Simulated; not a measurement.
At1.75+, 83.25 electrons, occupied as [Xe] 4f14 5d10 6p(up 2.5, down 2.5) 6s(up 0.25, down 0) (fractional occupations, a model configuration). Calculated with a radial shooting solver on a logarithmic mesh with Libxc functionals: scalar-relativistic Kohn-Sham, PBE, spin-polarised, spherical densities, finite nucleus; Fermi nuclear charge, rms radius 5.5391 fm.

Unscreened Slater integrals over Kohn-Sham orbitals (eV). They are taken over the spin-up orbitals.

integral     value
F0(6p,6p)   10.514
F2(6p,6p)   5.7581
F0(6p,6s)   11.531
G1(6p,6s)   7.1926
F0(6p,5d)   12.865
F2(6p,5d)   4.1847
G1(6p,5d)   1.4520
G3(6p,5d)   1.2978
F0(6p,5p)   13.195
F2(6p,5p)   3.3574
G0(6p,5p)  0.57336
G2(6p,5p)  0.78379
F0(6s,6s)   13.078
F0(6s,5d)   15.430
G2(6s,5d)   2.9971
F0(6s,5p)   15.993
G1(6s,5p)   1.3065
F0(5d,5d)   22.031
F2(5d,5d)   11.631
F4(5d,5d)   7.8375
F0(5d,5p)   24.210
F2(5d,5p)   12.455
G1(5d,5p)   15.335
G3(5d,5p)   9.6051
F0(5p,5p)   27.346
F2(5p,5p)   14.779

Derived for the open shells (J is the average intra-shell exchange parameter used in DFT+U). 6p: J = F2/5 = 1.152 eV.

Timing: the run behind this took 0.39 s on one thread (processor not recorded).
